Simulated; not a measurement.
Program: an electronic-structure code.

The input (input.yaml):

```yaml
crystal:
  periodic: [false, false, false]
  atoms:
    - { symbol: C, position_ang: [-1.549325, 1.49886, 0.926144] }
    - { symbol: C, position_ang: [-0.45494, 0.777133, 0.685175] }
    - { symbol: C, position_ang: [0.64964, 0.001892, 1.406606] }
    - { symbol: Si, position_ang: [0.813814, 0.051497, -0.504997] }
    - { symbol: C, position_ang: [0.179729, -1.260735, -1.795698] }
    - { symbol: H, position_ang: [-2.029602, 1.596048, 1.884347] }
    - { symbol: H, position_ang: [-2.128575, 1.874703, 0.096969] }
    - { symbol: H, position_ang: [1.421366, 0.488721, 2.028852] }
    - { symbol: H, position_ang: [0.166062, -0.792682, 1.962531] }
    - { symbol: H, position_ang: [2.052627, 0.831063, -0.989689] }
    - { symbol: H, position_ang: [-0.356029, -0.663551, -2.620483] }
    - { symbol: H, position_ang: [-0.516198, -1.94021, -1.319004] }
    - { symbol: H, position_ang: [1.017399, -1.817252, -2.198976] }
basis:
  gaussian: { orbitals: "6-31G" }
hamiltonian:
  xc: pbe
  dispersion: d4
md:
  timestep: 0.5
  n_steps: 25
  ensemble: nvt_langevin
  initial_velocities: maxwell_boltzmann
  seed: 869348
```

Run as:

```bash
$ dft run input.yaml --threads 1 --pin off --max-ram 2048MiB --backend cpu --events-out ev --progress --plain --runs-dir out
```

Question: Does this input run?

Answer: The input was rejected before any iteration.

```
Error: invalid value for `md.temperature`: is required — the nvt_* ensembles, npt_langevin and the maxwell_boltzmann velocity draw need a target temperature in K
```

Cost: the PBE-D4/6-31G dynamics run behind this (13 atoms in its input) lasted 0.02 s of wall time on one thread of Arm Neoverse V2. The host was shared with other jobs. The program was a development build.
